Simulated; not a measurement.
A nudged elastic band was laid between two geometries of CH₇ClSiSn (11 atoms, charge 0, multiplicity 1).

Theory: RKS PBE-D4/def2-SVP.

```yaml
movable_images: 7
climbing_image: yes
spring: 5.0 eV/Å²
optimiser: quadratic models (default)
start_path: IDPP
force_threshold: 0.05 eV/Å
iteration_limit: 60
end_points: relaxed
```

Image 0:

```xyz
11
Properties=species:S:1:pos:R:3
Cl -0.960 2.040 1.029
C 0.712 1.358 0.931
Si 0.610 -0.532 0.658
Sn -0.945 -0.967 -1.358
H 1.237 1.616 1.873
H 1.233 1.862 0.094
H 2.005 -1.058 0.418
H 0.070 -1.174 1.908
H -2.608 -0.882 -0.908
H -0.638 0.212 -2.586
H -0.650 -2.532 -2.038
```

Image 8:

```xyz
11
Properties=species:S:1:pos:R:3
Cl 0.083 2.476 -0.032
C 0.409 1.230 1.239
Si 0.868 -0.425 0.398
Sn -0.968 -0.976 -1.334
H -0.506 1.131 1.857
H 1.224 1.612 1.885
H 2.211 -0.276 -0.263
H 0.976 -1.490 1.461
H -2.515 -0.570 -0.677
H -0.743 -0.102 -2.804
H -0.975 -2.667 -1.707
```

Problem. What changes between the two ends?

Solution. No bond is made or broken. The dihedral Cl1–C2–Si3–Sn4 goes from 52 to -52°. The two ends are copies of one structure, up to a mirror image or an exchange of like atoms.

Problem. What energy profile does the band end with?

Solution. The forces met the threshold. The highest image is number 4 of 0 to 8, 0.077 eV above the ends, which have the same energy within 2 meV. A vibrational analysis at the climbing image gives one clearly imaginary mode, 91i cm⁻¹: a first-order saddle point.

```
image  path coordinate (Å)  energy (eV)  dihedral Cl1–C2–Si3–Sn4 (°)
    0                 0.00        0.000                           52
    1                 0.47        0.012                           40
    2                 0.93        0.039                           27
    3                 1.40        0.066                           14
    4                 1.86        0.077                            0
    5                 2.33        0.066                          -14
    6                 2.80        0.039                          -27
    7                 3.26        0.011                          -40
    8                 3.73        0.000                          -52
```

Problem. What is the geometry of the highest image?

Solution. 
```xyz
11
Properties=species:S:1:pos:R:3:forces:R:3
Cl -0.677 2.275 0.260 0.00 0.00 0.00
C 0.637 1.344 1.086 -0.02 0.00 -0.01
Si 0.752 -0.486 0.489 0.00 0.00 0.00
Sn -1.039 -0.975 -1.309 0.00 0.00 0.00
H 0.434 1.391 2.173 0.00 0.00 0.01
H 1.587 1.881 0.892 0.01 0.00 0.00
H 2.137 -0.732 -0.056 0.00 0.00 0.00
H 0.576 -1.395 1.679 0.00 0.00 0.00
H -2.632 -0.749 -0.686 0.00 0.00 0.00
H -0.818 0.018 -2.702 0.00 0.00 0.00
H -0.891 -2.629 -1.806 0.00 0.00 0.00
```

Problem. What are the harmonic wavenumbers there?

Solution. 91i, 75, 112, 232, 296, 299, 398, 449, 585, 593, 637, 698, 707, 741, 759, 781, 902, 1074, 1137, 1364, 1838, 1860, 1870, 2140, 2151, 3013, 3084 cm⁻¹.

The band took 5 iterations and of the order of 2.1 core-minutes.

The run took 67 s on 2 threads of Intel(R) Xeon(R) Platinum 8375C CPU @ 2.90GHz (Ice Lake), on a shared host, peak memory 0.18 GiB.
